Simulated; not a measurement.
Trial structure: C2H8OSi, drawn as C[SiH2]CO.

```xyz
12

C      1.0452    -0.7113    -0.6345
Si    -0.3630     0.5198    -0.5526
C     -1.3922     0.1949     0.9706
O      1.8541    -0.5973     0.5026
H      1.6394    -0.5416    -1.5598
H      0.6183    -1.7345    -0.6732
H     -1.2048     0.3782    -1.7495
H      0.1816     1.8842    -0.4939
H     -0.7597     0.3067     1.8751
H     -1.7989    -0.8364     0.9285
H     -2.2293     0.9216     1.0123
H      2.4093     0.2157     0.3743
```
Charge 0, spin multiplicity 1.

Calculation: PBE0/def2-TZVP, restricted as run.

After 9 energy evaluations the energy has fallen by 2.69 kcal/mol and the intended bonds are there. The end point (C1): minimum.

Final geometry:
```xyz
12

C      1.0712    -0.7170    -0.6553
Si    -0.3755     0.5004    -0.5503
C     -1.4144     0.1941     0.9719
O      1.9668    -0.5804     0.4454
H      1.5976    -0.6246    -1.6158
H      0.6942    -1.7432    -0.6129
H     -1.1996     0.4029    -1.7900
H      0.2149     1.8722    -0.4942
H     -0.7843     0.1962     1.8642
H     -1.9143    -0.7757     0.9128
H     -2.1801     0.9637     1.0907
H      2.3236     0.3114     0.4335
```

Another start of this set ends 48.4 kcal/mol lower at this level (C[SiH](C)O; Cs). Bonds are judged by distance (1.2 times the sum of covalent radii, 1.32 for bridging hydrogen, 1.5 where pieces are held stiffly; atoms across a flat four-ring of two O, N, S or halogen bridges, and doubly bridged s-block atoms, are not joined).
